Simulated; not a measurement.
## Molecular dynamics of Si₁₆P

input.yaml

```yaml
accuracy: low
crystal:
  lattice:
    - [0.0, 5.43, 5.43]
    - [5.43, 0.0, 5.43]
    - [5.43, 5.43, 0.0]
  atoms:
    - { symbol: Si, position: [0.00045578, 0.00117132, -0.00267476] }
    - { symbol: Si, position: [0.11907364, 0.12138231, 0.12969342] }
    - { symbol: Si, position: [0.00067477, 0.00129722, 0.50075783] }
    - { symbol: Si, position: [0.12494189, 0.12533836, 0.62487208] }
    - { symbol: Si, position: [-0.0042159, 0.50112937, 0.00128986] }
    - { symbol: Si, position: [0.12177974, 0.6282357, 0.12727318] }
    - { symbol: Si, position: [0.00045001, 0.49809094, 0.50050965] }
    - { symbol: Si, position: [0.12194342, 0.62835473, 0.62210745] }
    - { symbol: Si, position: [0.50141501, -0.00531757, 0.0015787] }
    - { symbol: Si, position: [0.62934749, 0.12122695, 0.12933137] }
    - { symbol: Si, position: [0.49740376, 0.00113056, 0.50047857] }
    - { symbol: Si, position: [0.62960412, 0.12137277, 0.61927544] }
    - { symbol: Si, position: [0.50089499, 0.50097043, 0.00096393] }
    - { symbol: Si, position: [0.62447902, 0.62468855, 0.12482473] }
    - { symbol: Si, position: [0.50111271, 0.50109246, 0.49610046] }
    - { symbol: Si, position: [0.62723805, 0.62819415, 0.62189828] }
    - { symbol: P, position: [0.37714082, 0.36689284, 0.87752712] }
magnetization:
  spin_polarized: true
basis:
  ecutwfc: 420.0
kpoints:
  mp_grid: { grid: [2, 2, 2] }
hamiltonian:
  xc: pbe
  pseudopotentials: { kind: paw, paw: { folder: soft_1 } }
scf:
  occupations: { method: fermi_dirac, width: 0.02 }
  lower_state_search: "off"
md:
  timestep: 2
  n_steps: 70
  ensemble: nvt_langevin
  temperature: 1500.0
  initial_velocities: maxwell_boltzmann
  seed: 612323
  friction: 0.02
```

Command:

```bash
$ dft run input.yaml --threads 1 --pin off --max-ram 3072MiB --backend cpu --events-out ev --progress --plain --runs-dir out
```

It starts from a relaxed structure.

Output, in part (step lines):

```
md step     0: t =     0.00 fs  T =  1411.8 K  F+E_penalty+E_count = -10924.38256456 eV  E_kin = 3.102240 eV  (12 SCF iters)
md step     1: t =     2.00 fs  T =  1354.7 K  F+E_penalty+E_count = -10924.34516318 eV  E_kin = 2.976907 eV  (7 SCF iters)
md step     2: t =     4.00 fs  T =  1441.9 K  F+E_penalty+E_count = -10924.22919521 eV  E_kin = 3.168497 eV  (6 SCF iters)
md step     3: t =     6.00 fs  T =  1384.2 K  F+E_penalty+E_count = -10924.02242835 eV  E_kin = 3.041665 eV  (7 SCF iters)
md step     4: t =     8.00 fs  T =  1246.2 K  F+E_penalty+E_count = -10923.75473965 eV  E_kin = 2.738367 eV  (7 SCF iters)
md step     5: t =    10.00 fs  T =  1158.3 K  F+E_penalty+E_count = -10923.46518865 eV  E_kin = 2.545255 eV  (7 SCF iters)
md step     6: t =    12.00 fs  T =   942.5 K  F+E_penalty+E_count = -10923.18350420 eV  E_kin = 2.071168 eV  (7 SCF iters)
md step     7: t =    14.00 fs  T =  1024.9 K  F+E_penalty+E_count = -10922.89435473 eV  E_kin = 2.252147 eV  (7 SCF iters)
[... lines left out ...]
md step    70: t =   140.00 fs  T =  1749.9 K  F+E_penalty+E_count = -10921.25518269 eV  E_kin = 3.845343 eV  (7 SCF iters)
```

The steps, from the saved trajectory:

```
time (fs)  T (K)  potential energy less start (eV)
        0   1412                             0.000
        4   1442                             0.153
        8   1246                             0.628
       12    943                             1.199
       16    921                             1.777
       20    875                             2.207
       24   1036                             2.387
       28    954                             2.473
       32   1016                             2.403
       36   1206                             2.330
       40   1359                             2.116
       44   1403                             1.808
       48   1399                             1.630
       52   1527                             1.718
       56   1405                             1.993
       60   1495                             2.341
       64   1603                             2.788
       68   1323                             3.282
       72   1198                             3.668
       76   1019                             3.799
       80   1149                             3.475
       84   1556                             2.952
       88   1960                             2.567
       92   2070                             2.610
       96   1818                             3.115
      100   1807                             3.756
      104   1313                             4.297
      108   1165                             4.506
      112   1159                             4.453
      116   1305                             4.157
      120   1466                             3.637
      124   1842                             3.161
      128   1877                             2.760
      132   1771                             2.675
      136   1763                             2.793
      140   1750                             3.127
```

The run went to its last step. A run of 0.14 ps of so small a system gives no equilibrium averages. Limits of this set-up: coarse k mesh, a small cell, in which the defect meets its images, low accuracy level.

Mean squared displacements from the first frame to the last, about the centre of mass: Si 0.20 Å², P 0.45 Å².

Last frame:

```xyz
17
Lattice="0.0000 5.4300 5.4300 5.4300 0.0000 5.4300 5.4300 5.4300 0.0000" Properties=species:S:1:pos:R:3
Si 0.231 -0.184 0.428
Si 1.486 1.520 1.672
Si 2.731 2.721 0.179
Si 4.030 4.275 1.659
Si 2.433 -0.072 2.997
Si 4.463 1.067 4.181
Si 5.262 2.588 2.666
Si 6.581 3.766 3.919
Si -0.551 3.231 3.144
Si 1.738 4.154 4.569
Si 2.057 5.557 2.808
Si 3.729 6.543 4.184
Si 3.144 2.603 5.497
Si 4.040 4.360 6.746
Si 5.432 5.517 5.247
Si 6.651 6.879 6.444
P 6.700 7.472 3.857
```

Run time: 12 min on 1 thread of AMD EPYC 7R43 64-Core Processor (Zen 3), with other jobs on the host, peak memory 0.68 GiB.
